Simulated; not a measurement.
Reactions of ClH$_{2}$InSe, SMILES `[Cl][InH][SeH]`.

Program: an electronic-structure code. Geometries: PBE0-D4/def2-TZVP. ΔE: electronic, gas phase. CCSD(T)/CBS is the MP2 limit (def2-TZVPP, def2-QZVPP) plus CCSD(T) − MP2 in def2-TZVPP, frozen cores. This one scheme is used for every species. Double bonds are as drawn, so ΔE can hold a change between cis and trans. DFT in def2-TZVPP. def2 core potentials past Kr. For Ga, Ge, In, Se outer-core shells are correlated without core-valence functions, which leaves a few kJ/mol of doubt a bond. Scalar relativity is left out up to krypton. Each species was taken in one conformer, which may not be the lowest.

```tsv
reaction	CCSD(T)/CBS(def2) (kJ/mol)
`[Cl][InH][SeH]` + H₂ → `[Cl][InH2]` + H₂Se	99
`[Cl][InH][SeH]` + `OC(F)[SiH3]` → `OC(F)([SiH3])[SeH]` + `[Cl][InH2]`	?
`[Cl][InH][SeH]` + `COBF` → `[SeH][InH2]` + `COB(F)Cl`	48
`[Cl][InH][SeH]` + `[SiH3][GaH][Cl]` → `[Cl][In]([Cl])[SeH]` + `[SiH3][GaH2]`	27
`[Cl][InH][SeH]` + `C/C(O)=C/Cl` → `C/C(O)=C\[SeH]` + `[Cl][InH][Cl]`	?
`[Cl][InH][SeH]` + `BN(C)CC` → `CC[N](C)[InH][Cl]` + `B[SeH]`	156
`[Cl][InH][SeH]` + `C[O][GeH2][Cl]` → `C[O][InH][Cl]` + `[Cl][GeH2][SeH]`	55
```

(1) Fill in the missing values. (Estimate.)

Largest T1 diagnostic: 0.016, for `C[O][InH][Cl]`.

Answers

(1) The program gave: `[Cl][InH][SeH]` + `OC(F)[SiH3]` → `OC(F)([SiH3])[SeH]` + `[Cl][InH2]`: +160.9 kJ/mol; `[Cl][InH][SeH]` + `C/C(O)=C/Cl` → `C/C(O)=C\[SeH]` + `[Cl][InH][Cl]`: -2.4 kJ/mol.

Wall-clock times of runs on species here (2 to 15 atoms): PBE0-D4/def2-TZVPP single point (21 runs), 0.05 to 12 s each on 2 to 4 threads, plus one NVIDIA H100 GPU for one of the runs; PBE0-D4/def2-TZVP vibrational analysis (19 runs), 0.15 s to 17 min each on 2 to 4 threads. They ran on various AMD EPYC, Arm Neoverse and Intel Xeon processors (where recorded). Some hosts and some GPUs were shared, so the times are rough. The program was a development build.
